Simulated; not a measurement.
Es+, 98 electrons, occupied as [Rn] 5f8.5 6d1.5 7s2 (fractional occupations, a model configuration).

Method: Dirac Kohn-Sham, LDA (Slater exchange, Perdew-Wang correlation), spin-unpolarised, spherical densities, point nucleus; open shells are shared between the two j in proportion to 2j + 1; computed with a radial shooting solver on a logarithmic mesh with Libxc functionals.

Energy parts (Ry):
total: -67978.8853
kinetic: 87460.9524
electron-nucleus: -179305.5023
Hartree: 24931.2100
exchange-correlation: -1065.5454

Orbitals (lengths in bohr, moments of r in powers of bohr; r(max) is where P^2 peaks):
orbital     occ.  eigenvalue (Ry)    r(max)      <r^2>       <r^4>
1s1/2          2        -10208.45  0.007039  0.0002106   1.305e-07
2s1/2          2        -1962.984   0.04318   0.003066  0.00001703
2p1/2          2        -1896.638   0.03012   0.002077   9.524e-06
2p3/2          4        -1488.596   0.04003   0.003235  0.00002062
3s1/2          2        -507.9687    0.1225    0.01993   0.0006058
3p1/2          2        -477.9423    0.1129    0.01777   0.0005071
3p3/2          4        -382.1155    0.1324    0.02381   0.0008878
3d3/2          4        -336.2137    0.1011    0.01769   0.0005506
3d5/2          6        -317.6810    0.1062    0.01927   0.0006426
4s1/2          2        -135.8770    0.2717    0.09105     0.01187
4p1/2          2        -122.1022    0.2670    0.09001     0.01187
4p3/2          4        -96.18359    0.3041     0.1160     0.01954
4d3/2          4        -74.78924    0.2907     0.1132     0.01961
4d5/2          6        -70.17021    0.3010     0.1211     0.02236
4f5/2          6        -41.95655    0.2513     0.1101     0.02106
4f7/2          8        -40.68124    0.2557     0.1137     0.02242
5s1/2          2        -32.36540    0.5533     0.3726      0.1938
5p1/2          2        -26.72187    0.5651     0.3979      0.2247
5p3/2          4        -20.00371    0.6391     0.5127      0.3737
5d3/2          4        -11.82256    0.6771     0.6188      0.5720
5d5/2          6        -10.82012    0.7002     0.6652      0.6623
5f5/2    3.64286         -1.83433    0.8261      1.299       3.294
5f7/2    4.85714         -1.68380    0.8422      1.373       3.735
6s1/2          2         -5.57610     1.149      1.735       4.296
6p1/2          2         -3.83612     1.238      2.121       6.629
6p3/2          4         -2.67940     1.437      2.945       12.96
6d3/2        0.6         -0.83026     1.893      6.477       72.35
6d5/2        0.9         -0.75202     1.997      7.275       91.45
7s1/2          2         -0.89753     2.803      11.22       185.2

The highest occupied level is 6d5/2 at -10.232 eV. The density falls to 0.001 e/bohr^3 at r = 4.70 bohr.

The run behind this took 0.25 s (wall time) on one thread (processor not recorded).
